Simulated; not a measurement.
C2H5GeNO (`[OH][GeH2][C]1=CN1`), relaxed with RKS PBE0-D4/def2-TZVP in the Gaussian-basis code of the program from a PBE-D4/def2-SVP geometry. The force threshold is 0.005 eV/Å; the program also tests the step.

Charge 0, multiplicity 1.

Start:

```xyz
10

O    -0.731    2.129    0.860
Ge   -1.230    0.609    0.032
C     0.243   -0.627   -0.023
C     0.898   -1.749    0.050
N     1.597   -0.796   -0.823
H    -0.095    2.627    0.313
H    -2.354    0.038    0.922
H    -1.664    0.911   -1.430
H     1.003   -2.800    0.342
H     2.333   -0.342   -0.241
```

| step | energy (eV) | largest force (eV/Å) | largest move (Å) |
| --- | --- | --- | --- |
| 1 | -62196.4063 | 1.201 | 0.000 |
| 2 | -62196.4573 | 0.328 | 0.036 |
| 3 | -62196.4639 | 0.127 | 0.014 |
| 4 | -62196.4651 | 0.070 | 0.013 |
| 5 | -62196.4657 | 0.030 | 0.017 |
| 6 (rejected) | -62196.4655 | 0.066 | 0.006 |
| 7 | -62196.4658 | 0.010 | 0.003 |
| 8 | -62196.4660 | 0.014 | 0.017 |
| 9 | -62196.4660 | 0.018 | 0.014 |
| 10 | -62196.4660 | 0.010 | 0.011 |
| 11 | -62196.4661 | 0.007 | 0.004 |
| 12 | -62196.4661 | 0.003 | 0.003 |

End:

```xyz
10

O    -0.663    2.089    0.825
Ge   -1.219    0.592    0.041
C     0.237   -0.643   -0.041
C     0.878   -1.747    0.027
N     1.602   -0.752   -0.767
H    -0.114    2.624    0.247
H    -2.324    0.042    0.943
H    -1.680    0.900   -1.394
H     0.980   -2.788    0.280
H     2.302   -0.317   -0.161
```

Hardware: 4 threads of an Arm Neoverse V1 on a shared host. Wall time 46 s, peak host memory 0.56 GiB.
